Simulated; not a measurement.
Program: an electronic-structure code.

Input file:

```yaml
accuracy: low
crystal:
  lattice:
    - [7.529072, 0.0, 0.0]
    - [0.0, 7.529072, 0.0]
    - [0.0, 0.0, 7.529072]
  atoms:
    - { symbol: C, position: [0.45301443, 0.30744443, 0.0481382] }
    - { symbol: C, position: [0.34417036, 0.4821029, 0.05757459] }
    - { symbol: O, position: [0.16569587, 0.4250567, 0.10414169] }
    - { symbol: H, position: [0.09685927, 0.51290926, 0.16148989] }
    - { symbol: H, position: [0.38821457, 0.55781663, 0.1692452] }
    - { symbol: H, position: [0.33809893, 0.54570203, -0.0782687] }
    - { symbol: H, position: [0.5860652, 0.26955086, 0.15146735] }
    - { symbol: H, position: [0.36162595, 0.20987422, 0.09816888] }
    - { symbol: H, position: [0.52500019, 0.29421972, -0.07548972] }
    - { symbol: C, position: [0.97125379, 0.52904153, 0.53550306] }
    - { symbol: C, position: [1.09469966, 0.64714395, 0.44668421] }
    - { symbol: O, position: [0.99761615, 0.67868124, 0.27301278] }
    - { symbol: H, position: [1.02490592, 0.78713066, 0.22923241] }
    - { symbol: H, position: [1.10218113, 0.76594224, 0.53569557] }
    - { symbol: H, position: [1.2327171, 0.60443852, 0.42095181] }
    - { symbol: H, position: [1.04866969, 0.45494171, 0.65037233] }
    - { symbol: H, position: [0.87381691, 0.6039402, 0.60882458] }
    - { symbol: H, position: [0.90577525, 0.43072066, 0.44823057] }
    - { symbol: C, position: [0.16831538, 0.8785617, 0.87662571] }
    - { symbol: C, position: [0.07261432, 1.04888101, 0.81779609] }
    - { symbol: O, position: [0.00605149, 1.03474391, 0.64025912] }
    - { symbol: H, position: [-0.10808684, 1.0915015, 0.6040342] }
    - { symbol: H, position: [-0.03729393, 1.06959154, 0.92319988] }
    - { symbol: H, position: [0.1580526, 1.15688445, 0.80219446] }
    - { symbol: H, position: [0.23158912, 0.89136715, 1.0095893] }
    - { symbol: H, position: [0.06670988, 0.7752323, 0.88224804] }
    - { symbol: H, position: [0.2808206, 0.84861818, 0.78665891] }
    - { symbol: C, position: [0.61881296, 0.09471487, 0.45722345] }
    - { symbol: C, position: [0.5508256, 0.27564332, 0.53160938] }
    - { symbol: O, position: [0.3679391, 0.28892263, 0.54035329] }
    - { symbol: H, position: [0.32267461, 0.33235498, 0.66725329] }
    - { symbol: H, position: [0.63836947, 0.29066307, 0.66564849] }
    - { symbol: H, position: [0.60389539, 0.38798554, 0.44869605] }
    - { symbol: H, position: [0.76606932, 0.1218558, 0.40966878] }
    - { symbol: H, position: [0.6103547, -0.00976877, 0.54611849] }
    - { symbol: H, position: [0.5606779, 0.03574688, 0.329752] }
basis:
  ecutwfc: 500.0
kpoints:
  mp_grid: { grid: [1, 1, 1] }
hamiltonian:
  xc: r2scan
  dispersion: d3bj
scf:
  occupations: { method: fermi_dirac, width: 0.05 }
  lower_state_search: "off"
  max_iter: 57
md:
  timestep: 0.5
  n_steps: 25
  ensemble: nve
  temperature: 1500.0
  initial_velocities: maxwell_boltzmann
  seed: 715278
  masses: [{ species: C, mass: 0.0 }]
```

Run as:

```bash
$ dft run input.yaml --threads 1 --pin off --max-ram 3072MiB --backend cpu --events-out ev --progress --plain --runs-dir out
```

Problem. Does this input run?

Solution. The input was rejected before any iteration.

```
Error: invalid value for `md.masses[].mass`: must be finite and > 0; got 0 u
```

Cost: the r2SCAN-D3(BJ) dynamics run behind this (36 atoms in its input) lasted 0.04 s of wall time on one thread of Arm Neoverse V1. The host was shared with other jobs. The program was a development build.
